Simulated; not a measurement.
Task: The mean radii <r> (bohr) of the occupied orbitals of an atom or ion are listed with their occupations. Method: scalar-relativistic Kohn-Sham, PBEsol, spin-polarised, spherical densities, finite nucleus; Fermi nuclear charge, rms radius of each element as measured or else 0.836 A^(1/3) + 0.57 fm; computed with a radial shooting solver on a logarithmic mesh with Libxc functionals.

orbital  occ.      <r>
1s          2  0.01529
2s          2  0.06433
2p          6  0.05883
3s          2   0.1660
3p          6   0.1685
3d         10   0.1528
4s          2   0.3634
4p          6   0.3885
4d         10   0.4063
4f         14   0.4173
5s          2   0.7866
5p          6   0.8890
5d         10    1.082

Name the element and its charge. Open shells, if any, are filled with parallel spins first.

Result: Z = 85, astatine, charge +7: At7+ in [Xe] 4f14 5d10. The 1s radius gives Z: for a bare nucleus <r> = (2 gamma + 1)/(2Z) with gamma = sqrt(1 - (Z/c)^2), 0.01511 bohr for Z = 85, and screening makes it slightly larger (0.01529 here). The occupations add up to 78, and the charge is Z minus that.

The run behind this took 0.33 s of wall time on one thread (processor not recorded).
